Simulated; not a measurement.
The cerium ion Ce3+, 55 electrons, occupied as [Xe] 4f1.

Calculated with a radial shooting solver on a logarithmic mesh with Libxc functionals: Dirac Kohn-Sham, PBE, spin-unpolarised, spherical densities, point nucleus; open shells fill j = l - 1/2 first.

Energy parts (eV):
total: -241197.81
kinetic: 258797.31
electron-nucleus: -586230.83
Hartree: 91934.85
exchange-correlation: -5699.14

Orbitals (lengths in bohr, moments of r in powers of bohr; r(max) is where P^2 peaks; r(90%) holds 90 % of the orbital's charge):
1s1/2: occ. 2; eigenvalue (eV) -40259.62; r(90%) 0.0443; <1/r> 63.36; <r^2> 0.0008207; r(max) 0.01574
2s1/2: occ. 2; eigenvalue (eV) -6463.256; r(90%) 0.163; <1/r> 14.93; <r^2> 0.01300; r(max) 0.08921
2p1/2: occ. 2; eigenvalue (eV) -6103.221; r(90%) 0.145; <1/r> 14.91; <r^2> 0.009534; r(max) 0.06798
2p3/2: occ. 4; eigenvalue (eV) -5656.616; r(90%) 0.153; <1/r> 13.51; <r^2> 0.01080; r(max) 0.07324
3s1/2: occ. 2; eigenvalue (eV) -1410.215; r(90%) 0.409; <1/r> 5.390; <r^2> 0.08861; r(max) 0.2548
3p1/2: occ. 2; eigenvalue (eV) -1257.839; r(90%) 0.403; <1/r> 5.302; <r^2> 0.08352; r(max) 0.2416
3p3/2: occ. 4; eigenvalue (eV) -1170.068; r(90%) 0.420; <1/r> 4.952; <r^2> 0.09105; r(max) 0.2530
3d3/2: occ. 4; eigenvalue (eV) -903.8300; r(90%) 0.394; <1/r> 4.817; <r^2> 0.07456; r(max) 0.2033
3d5/2: occ. 6; eigenvalue (eV) -884.9829; r(90%) 0.399; <1/r> 4.728; <r^2> 0.07670; r(max) 0.2066
4s1/2: occ. 2; eigenvalue (eV) -304.0612; r(90%) 0.915; <1/r> 2.233; <r^2> 0.4582; r(max) 0.5934
4p1/2: occ. 2; eigenvalue (eV) -247.4727; r(90%) 0.954; <1/r> 2.129; <r^2> 0.4895; r(max) 0.6028
4p3/2: occ. 4; eigenvalue (eV) -228.6215; r(90%) 0.993; <1/r> 2.015; <r^2> 0.5307; r(max) 0.6271
4d3/2: occ. 4; eigenvalue (eV) -135.7544; r(90%) 1.11; <1/r> 1.797; <r^2> 0.6326; r(max) 0.6479
4d5/2: occ. 6; eigenvalue (eV) -132.4508; r(90%) 1.12; <1/r> 1.769; <r^2> 0.6491; r(max) 0.6559
5s1/2: occ. 2; eigenvalue (eV) -63.5910; r(90%) 2.15; <1/r> 0.8840; <r^2> 2.532; r(max) 1.369
5p1/2: occ. 2; eigenvalue (eV) -47.8948; r(90%) 2.41; <1/r> 0.7886; <r^2> 3.130; r(max) 1.491
5p3/2: occ. 4; eigenvalue (eV) -45.0121; r(90%) 2.51; <1/r> 0.7505; <r^2> 3.402; r(max) 1.555
4f5/2: occ. 1; eigenvalue (eV) -28.7937; r(90%) 1.80; <1/r> 1.237; <r^2> 1.430; r(max) 0.7042
4f7/2: occ. 0; eigenvalue (eV) -28.4514; r(90%) 1.82; <1/r> 1.226; <r^2> 1.456; r(max) 0.7088

The highest occupied level is 4f5/2 at -28.794 eV. For comparison, the ionisation energy in NIST's Atomic Spectra Database is 36.91 eV (semi-empirical). In exact Kohn-Sham theory the highest level is minus the ionisation energy, but local and semilocal functionals leave it too shallow, through self-interaction and a potential that decays too fast; potentials with the right tail come closer.

Beside tabulated values, note that spin-unpolarised runs miss the spin-polarisation part of the exchange energy of open shells.

Timing: the run behind this needed 0.2 s on one thread (processor not recorded).
